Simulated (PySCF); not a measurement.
**Dipole moment and polarisability of metadifluorobenzene**

Metadifluorobenzene, C₆H₄F₂.
Structure used (PBE0-D3(BJ)/def2-SVP), in Å, numbered top down from 1:
```xyz
12
C6H4F2 angstrom
F     -1.6860   -1.9996   -0.2277
C     -0.8735   -0.9529   -0.1140
C      0.4966   -1.1637   -0.0046
C      1.3328   -0.0552    0.1154
C      0.8153    1.2384    0.1250
C     -0.5606    1.4025    0.0109
F     -1.0693    2.6309    0.0153
C     -1.4269    0.3222   -0.1087
H      0.8849   -2.1828   -0.0143
H      2.4113   -0.2027    0.2029
H      1.4540    2.1177    0.2174
H     -2.5035    0.4697   -0.1958
```

Level: PBE0/def2-SVPD (PySCF), static field, nuclei fixed, core orbitals frozen in the response. The polarisability tensor in these axes (au):

```
x   79.31  0.21  3.30
y    0.21 81.97  1.71
z    3.30  1.71 41.84
```

Task: What are the eigenvalues, a third of the trace, and Δα (Δα² = ½Σ(αi − αj)² over the three pairs)?

Result: Principal values 41.48, 79.55 and 82.09 au; mean 67.71 au = 10.03 Å³ = 11.16 × 10⁻⁴⁰ C²·m²/J; Δα = 39.40 au (58 % of the mean).

Task: What is the dipole moment, and where does it point?

Result: (1.45, -0.20, 0.12) D, 1.46 D in size, pointing from the negative to the positive side. Measured along this direction, the outermost atoms are H12 at the negative end and H10 at the positive end.

Task: Find the Langevin capture rate constant for O2+ (31.990 u) meeting this molecule (114.028 u), k = 2.342 × 10⁻⁹ cm³/s × √(α in Å³ / reduced mass in u).

Result: The reduced mass is 24.98 u, so k = 1.48 × 10⁻⁹ cm³/s. The formula leaves out the permanent dipole, which adds to the capture rate.

Task: Orientational against electronic polarisability at 250 K (dilute gas, rigid molecules)?

Result: In Gaussian units μ²/3kT = 20.67 Å³ against 10.03 Å³, a ratio of 2.06; the Debye molar polarisation (4π/3)N_A(α + μ²/3kT) is 77.5 cm³/mol, leaving out the vibrational part.

Task: In TDDFT the mean static polarisability is Σ f/ω² over all singlet excitations (ω in hartree). How much of it do the 10 lowest give? Their energies (eV) and oscillator strengths: 5.41, 0.0132; 6.20, 0.0001; 7.06, 0.5335; 7.17, 0.5629; 7.20, 0.0002; 7.39, 0.0000; 7.57, 0.0093; 7.74, 0.0083; 7.94, 0.0202; 8.11, 0.0027.

Result: They add up to 16.87 au, 24.9 % of the 67.71 au; the largest single term is 8.11 au, from the state at 7.17 eV. Terms in order: 0.33, 0.00, 7.93, 8.11, 0.00, 0.00, 0.12, 0.10, 0.24, 0.03 au. Higher excitations give the rest. The strengths listed sum to 1.151.

Geometry: PBE0-D3(BJ)/def2-SVP; no solvent, vibrations or thermal averaging.

The TDDFT PBE0/def2-SVPD run behind this (12 atoms in its input) took 78 s of wall time on one thread (processor not recorded).
